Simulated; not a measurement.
Saddle point of CH6ClFSi, closed shell (CH₅ClSi ([CH3][SiH2][Cl]) + HF → SiH₂ClF ([F][SiH2][Cl]) + CH₄; bonds formed: Si1–F7, C2–H6; bonds broken: Si1–C2, H6–F7), PBE0-D4/def2-TZVP structure:

Si1  (-0.468, -0.864, -0.205)
C2  (0.440, 1.000, 0.076)
H3  (0.380, -1.911, -0.791)
H4  (-1.715, -1.092, 0.540)
Cl5  (-1.338, -0.156, -2.009)
H6  (0.592, 0.026, 0.915)
F7  (0.477, -1.103, 1.429)
H8  (1.098, 1.430, 0.851)
H9  (-0.455, 1.617, 0.055)
H10  (0.989, 1.053, -0.860)
(Å)

Energies are electronic, without zero-point energy. Barriers and step energies count from the start structure reached by relaxing down the imaginary mode; all methods use the PBE0-D4 structures, on which another method's saddle can fall below an end. Computed with an electronic-structure code (basis: def2-TZVPP, with def2-QZVPP for the basis limit); correlated methods freeze the cores. B3LYP uses VWN-RPA correlation. Extrapolation: Hartree–Fock as exp(−7.88 √X), correlation as X^−2.97.

```tsv
method	barrier (kcal/mol)	step energy (kcal/mol)
SPW92	21.10	-26.60
PBE-D4	?	-28.66
BLYP-D4	33.67	-32.03
r2SCAN-D4	31.43	-32.09
B97M-V	36.50	-33.08
PBE0-D4	33.58	-29.39
B3LYP-D4	36.32	-32.56
r2SCAN0-D4	34.49	-31.89
BHLYP-D4	40.67	-34.02
CAM-B3LYP-D4	35.86	-33.39
wB97X-V	35.61	-32.03
wB97M-V	34.55	-31.74
B2PLYP	?	-33.43
PBE-QIDH	36.06	-30.90
RPA on PBE	37.75	-32.59
HF	?	-38.10
MP2	36.28	-31.81
CCSD	40.88	-32.61
CCSD(T)	38.29	-31.84
```

(1) Fill in the withheld barriers. (Judge from chemistry; the value comes from the calculation.)

The T1 diagnostic stays at or below 0.011.

## Answers

(1) By the calculation: PBE-D4 29.54; HF 53.18; B2PLYP 37.22 kcal/mol. Each is the energy of the saddle less that of the start structure, by the same method.

For comparison, the barrier by CCSD(T) at an estimated basis limit (MP2 extrapolated from triple and quadruple zeta, plus CCSD(T) − MP2 in triple zeta) is 37.45 kcal/mol.

Labels in which every atom is bracketed show which atoms are joined, not bond orders.

For scale, one of the runs: CCSD(T)/def2-TZVPP, 230 basis functions, launched by `dft run in.yaml --threads 4 --pin off --events-out ev --progress --plain --max-ram 9574MiB`. Hardware: 4 CPU threads of an AMD EPYC, shared host. Wall time 2.3 min; peak host memory 3.8 GiB.
